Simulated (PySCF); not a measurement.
An unknown is described by computed data only.

Formula: C3H5Cl3OSi.

| Quantity | Value |
| --- | --- |
| Triplet | lowest triplet excitation (Tamm–Dancoff): 4.37 eV [TDA PBE0/def2-SVPD] |
| UV, first state | lowest singlet excitation: 5.97 eV (208 nm, f = 0.010) [TDDFT PBE0/def2-SVPD] |
| UV, strongest line | among the 8 lowest singlet transitions: S4 at 6.64 eV (187 nm, f = 0.072) [TDDFT PBE0/def2-SVPD] |
| Polarisability | 103.8 au [PBE0/def2-SVPD] |
| 13C NMR | chemical shifts (computed TMS as zero) by class: 153.5 (1 C), 103.2 (1 C), 74.8 (1 C) ppm [GIAO PBE0/pcSseg-1] |
| Rotational structure | rotational constants A, B, C: 1.061, 0.910, 0.512 GHz [GFN2-xTB] |

The electronic properties come from PySCF, for the isolated species, density fitting. Levels stand in brackets. Geometry: GFN2-xTB, one conformer, isolated molecule. Each NMR value is the plain mean over a class of atoms that symmetry, rotation or inversion makes alike.

Question: What is the compound? Reason from the data.

Answer: Numbering: `[CH2:1]=[CH:2][O:3][Si@@H:4]([Cl:5])[CH:6]([Cl:7])[Cl:8]`. Its formula, C3H5Cl3OSi, gives 1 degree of unsaturation: 0 rings and 1 π bond in the structure found. 3 carbons fall into 3 classes; from least to most shielded: vinylic carbon bearing oxygen [C2] (153.5 ppm), terminal =CH2 carbon [C1] (103.2 ppm), CHCl2 carbon [C6] (74.8 ppm). S1 is mainly HOMO→LUMO (weight 0.91); the largest Löwdin shares of the orbital it empties are 0.35 on the terminal =CH2 carbon, 0.26 on the vinylic carbon bearing oxygen and 0.20 on the silyl ether oxygen, of the orbital it fills 0.33 on an alkyl chlorine, 0.26 on an alkyl chlorine, 0.24 on the CHCl2 carbon and 0.05 on the chlorine-bound silicon. The optimised geometry has point group C1 and is an asymmetric top. Structure: `C=CO[Si@@H](Cl)C(Cl)Cl`. Computed isomers that give other values at the same levels: `Cl/C=C/O[Si@H](Cl)CCl` (13C chemical shifts (computed TMS as zero) by class: 151.1 (1 C), 115.7 (1 C), 34.4 (1 C) ppm). The assignments are read from this structure; whether some other isomer fits the data as well wasn't checked. The mirror image fits equally. NMR values of atoms bound to several Cl lack the spin–orbit term that these neighbours bring.

Shape of the structure used: `[CH2:1]=[CH:2][O:3][Si@@H:4]([Cl:5])[CH:6]([Cl:7])[Cl:8]`: C1–C2–O3–Si4 -1°, C2–O3–Si4–Cl5 170°, O3–Si4–C6–Cl7 63°.

Wall times with 13 atoms in the input: PBE0/pcSseg-1 NMR shielding (2 runs), 50 to 58 s each; TDDFT PBE0/def2-SVPD, 98 s. They ran on one thread of Arm Neoverse V1 or Arm Neoverse V2. This isn't a like-for-like benchmark. The hosts were shared with other jobs, which can slow a run.
